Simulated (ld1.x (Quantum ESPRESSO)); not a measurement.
# Building the PAW potential for cerium (LDA (PZ), scalar-relativistic).

cerium, PAW, made with ld1.x (Quantum ESPRESSO) 7.5 (LDA (PZ), scalar-relativistic). Core [Kr] 4d10, reference 4f1 5s2 5p6 5d1 6s2 6p0. Waves: 5s (bound): rcut 2.00, rcutus 2.10 bohr; 6s (bound): rcut 2.00, rcutus 2.10 bohr; 5p (bound): rcut 2.75, rcutus 3.05 bohr; 6p (bound, empty): rcut 2.75, rcutus 3.05 bohr; 5d (bound): rcut 3.80, rcutus 4.15 bohr; 5d channel at 0.1 Ry: rcut 3.80, rcutus 4.15 bohr; 4f (bound): rcut 1.30, rcutus 1.40 bohr; 4f channel at 3.9 Ry: rcut 1.30, rcutus 1.40 bohr. Local part: all-electron potential smoothed inside 2.85 bohr (lloc = -1). Core correction: Bessel-smoothed model core inside 1.45 bohr. Augmentation charge: BESSEL, radius 1.45 bohr.

**Question.** Does the generator finish with these settings?

**Answer.** Yes, a potential is produced and its reference levels are reproduced.

**Question.** Is the overlap operator S = 1 + Σ q|β⟩⟨β| positive definite (Bessel basis up to 400 Ry)?

**Answer.** No: its lowest eigenvalue is -18.382, in the p channel, so the generalised eigenproblem breaks down once the basis is large enough.

Its largest configuration-test error is -0.6 meV (4f1 5s2 5p6 5d1 6s1 6p0). Test run stopped at test 3 of 9 (negative rho).

The ghost test of this file was not conclusive. Its overlap operator is not positive definite in a basis up to 400 Ry (lowest eigenvalue s -3.94, p -18.38, d -0.20), so the file is unfit for use: the generalised eigenproblem breaks down once the basis is large enough, and its test numbers describe a broken file.

Cost: the calculation behind this needed 3.2 s on one thread (processor not recorded).
